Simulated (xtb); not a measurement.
C4H9Si, charge +1, singlet, at a GFN2-xTB geometry (a state made from the parent by changing its charge). Base run: xtb with GFN0-xTB.

Here is a job for xtb.
```
$ xtb mol.xyz --gfn 0 --chrg 1 --json

# file mol.xyz
14

C      2.32814132    -0.66711012    -0.21649868
C      1.47056106     0.32880403     0.00992079
Si    -0.38726672     0.13816622     0.04106677
C     -1.43119470     1.65053800     0.42873888
C     -1.17607110    -1.53215791    -0.30896816
H      2.01604254    -1.68227743    -0.40342937
H      3.39327241    -0.49743624    -0.22139537
H      1.86984957     1.32244465     0.19060819
H     -2.04340588     1.93725168    -0.42637246
H     -2.11450857     1.45982252     1.25640428
H     -0.82101995     2.51347660     0.69792106
H     -0.91291265    -2.26457865     0.45456891
H     -0.84976479    -1.93710865    -1.26725196
H     -2.26443812    -1.46636559    -0.33514515
```

Variants of this job, named by their change:

```csv
change,ΔE vs base (kJ/mol),HOMO-LUMO gap (eV)
base,0.00,3.43
acc = 30,0.00,3.43
etemp = 3000,-0.18,3.43
etemp = 10000,(withheld),3.43
```

**Question.** What belongs in the gaps?

**Answer.** 
- etemp = 10000, ΔE vs base (kJ/mol): -84.4
